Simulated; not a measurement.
The numbers below are computed, except where a source is named.
Pa16+, configuration [Xe] 4f14 5d7.

Code: a radial shooting solver on a logarithmic mesh with Libxc functionals. Model: Dirac Kohn-Sham, LB94 model potential, spin-unpolarised, spherical densities, finite nucleus; open shells fill j = l - 1/2 first; Fermi nuclear charge, rms radius 5.6995 fm.

Energy parts (hartree):
| part | energy |
|---|---|
| kinetic | 33181.5459 |
| electron-nucleus | -69284.4861 |
| Hartree | 9353.3331 |
(The LB94 potential has no energy functional, so no total or exchange-correlation energy is given.)

Orbitals (lengths in bohr, moments of r in powers of bohr; <r^-3> diverges for s and p1/2; r(max) is where P^2 peaks):
orbital  occ.  eigenvalue (hartree)    r(max)  <r^-3>
1s1/2       2             -4163.119  0.008284       -
2s1/2       2             -784.3759   0.04933       -
2p1/2       2             -757.8119   0.03524       -
2p3/2       4             -623.6132   0.04408   34150
3s1/2       2             -205.9364    0.1392       -
3p1/2       2             -193.5640    0.1288       -
3p3/2       4             -162.7495    0.1463    8428
3d3/2       4             -142.6277    0.1126    1501
3d5/2       6             -136.3277    0.1173    1161
4s1/2       2             -60.35278    0.3101       -
4p1/2       2             -54.75717    0.3059       -
4p3/2       4             -46.78984    0.3402    2197
4d3/2       4             -37.70991    0.3282   368.2
4d5/2       6             -36.23182    0.3381   277.2
4f5/2       6             -24.32564    0.2874   68.63
4f7/2       8             -23.93887    0.2919   64.33
5s1/2       2             -21.55150    0.6396       -
5p1/2       2             -19.34097    0.6569       -
5p3/2       4             -17.32049    0.7261   559.1
5d3/2       4             -13.96389    0.7773   82.46
5d5/2       3             -13.63609    0.7982   61.97

The highest occupied level is 5d5/2 at -371.06 eV. Summed over all electrons, <r^2> = 15.36 bohr^2, which gives a Langevin (diamagnetic) susceptibility term of -12.2 x 10^-6 cm^3/mol.

Timing: the run behind this took 0.16 s (wall time) on one thread (processor not recorded).
